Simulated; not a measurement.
Reactions of `C=C=C(F)CC`.

Calculated with an electronic-structure code (gas phase, PBE0-D4/def2-TZVP geometries, no zero-point term in ΔE). CBS: MP2 limit from def2 TZ/QZ plus the TZ coupled-cluster correction, frozen cores. This one scheme is used for every species. Elements past krypton have def2 core potentials. For Mo outer-core shells are correlated without core-valence functions, which leaves a few kJ/mol of doubt a bond. Each species was taken in one conformer, which may not be the lowest.

```csv
reaction,CCSD(T)/CBS(def2) (kJ/mol)
`C=C=C(F)CC` + `CS[SiH]` → `CC[Si]SC` + `C=C=CF`,?
`C=C=C(F)CC` + HCl → `C=C=C(F)Cl` + ethane,?
`C=C=C(F)CC` + `N[SiH3]` → `C=C=C(F)N[SiH3]` + ethane,19
`C=C=C(F)CC` + `[O]=[Mo](=[O])([OH])[F]` → `C[O][Mo](=[O])(=[O])[F]` + `C=C=C(C)F`,42
`C=C=C(F)CC` + `CB(C)S` → `CSB(C)C` + `C=C=C(C)F`,9
`C=C=C(F)CC` + `[SiH3]NP` → `CCN([SiH3])P` + `C=C=CF`,50
```

Problem. Fill in the missing values. (Estimate.)

Solution. Computed: `C=C=C(F)CC` + `CS[SiH]` → `CC[Si]SC` + `C=C=CF`: +8.6 kJ/mol; `C=C=C(F)CC` + HCl → `C=C=C(F)Cl` + ethane: +53.6 kJ/mol.

Largest T1 diagnostic: 0.025, for `[O]=[Mo](=[O])([OH])[F]`.

Wall times of runs on species here: PBE0-D4/def2-TZVP vibrational analysis (13 runs), 1.5 s to 5.2 min each. They ran on 2 to 4 threads of various Arm Neoverse processors (where recorded). Some shared hosts; development build.
